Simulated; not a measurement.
Results of a calculation; reference values are marked as such.
Orbital eigenvalues (eV) of neutral protactinium, [Rn] 5f2 6d1 7s2, at several levels of relativity; Dirac values are averaged over j with weights 2j + 1. Spin-unpolarised spherical Kohn-Sham, PBE, point nucleus unless stated (finite: rms radius 5.6995 fm), a radial shooting solver on a logarithmic mesh with Libxc functionals. A level marked "c x" has the speed of light scaled by that factor and shares open shells by 2j + 1; other Dirac levels either fill j = l - 1/2 first or share by 2j + 1.

shell	non-rel.	scalar-rel.	Dirac, 2j+1 shares	Dirac, c x 2	change of magnitude, last against first (%)
4p	-939.12	-1019.9	-1034.7	-959.16	+2.13
4d	-705.90	-695.03	-692.36	-703.23	-0.38
4f	-383.56	-348.88	-347.07	-374.97	-2.24
5s	-230.58	-294.65	-293.27	-242.82	+5.31
5p	-182.73	-196.92	-200.41	-186.32	+1.97
5d	-99.587	-93.109	-92.608	-98.005	-1.59
6s	-34.887	-45.674	-45.432	-36.829	+5.57
6p	-21.664	-22.399	-23.065	-21.875	+0.97
5f	-8.4692	-2.3490	-2.2451	-6.8692	-18.89
6d	-3.7539	-2.3658	-2.3784	-3.4008	-9.41
7s	-3.4005	-4.1618	-4.1702	-3.5263	+3.70
7p (empty)	-1.4222	-1.1642	-1.2257	-1.3711	-3.59

Cost: 4 timed runs behind this took 0.17 to 0.28 s of wall time each, on one thread (processor not recorded).
